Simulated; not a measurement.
```yaml
crystal:
  periodic: [false, false, false]
  atoms:
    - {symbol: Hg, position_ang: [0.813114, 1.825193, 0.064080]}
    - {symbol: Hg, position_ang: [-1.987948, -0.208257, -0.026445]}
    - {symbol: Hg, position_ang: [1.174868, -1.616813, -0.038207]}
    - {symbol: Te, position_ang: [-1.825909, 2.512668, 0.059271]}
    - {symbol: Te, position_ang: [-1.263564, -2.836354, -0.099664]}
    - {symbol: Te, position_ang: [3.089449, 0.323573, 0.040975]}
basis:
  gaussian: {orbitals: def2-TZVP, initial_orbitals: start.molden}
total_charge: 1
magnetization: {spin_polarized: true, initial_magnetization: 1}
hamiltonian: {xc: {name: wB97M-V}}
scf: {omitted_lower_state_checks: [starts]}
output: {orbitals: {seedname: orbitals}}
```

The file start.molden holds the orbitals of an earlier run on this structure, at another level or in another basis.

```sh
$ dft run in.yaml --threads 4 --pin off --events-out ev --progress --plain --max-ram 4787MiB
```

(1) Does this run fit into the memory that it is given?

## Answers

(1) No. It has 279 basis functions, and the program plans for 6 GiB where 5 GiB are given.

The wB97M-V/def2-TZVP single point behind this (6 atoms in its input) lasted 4.7 s of wall time on 4 threads of AMD EPYC 7R43. The host was shared, and the program was a development build.
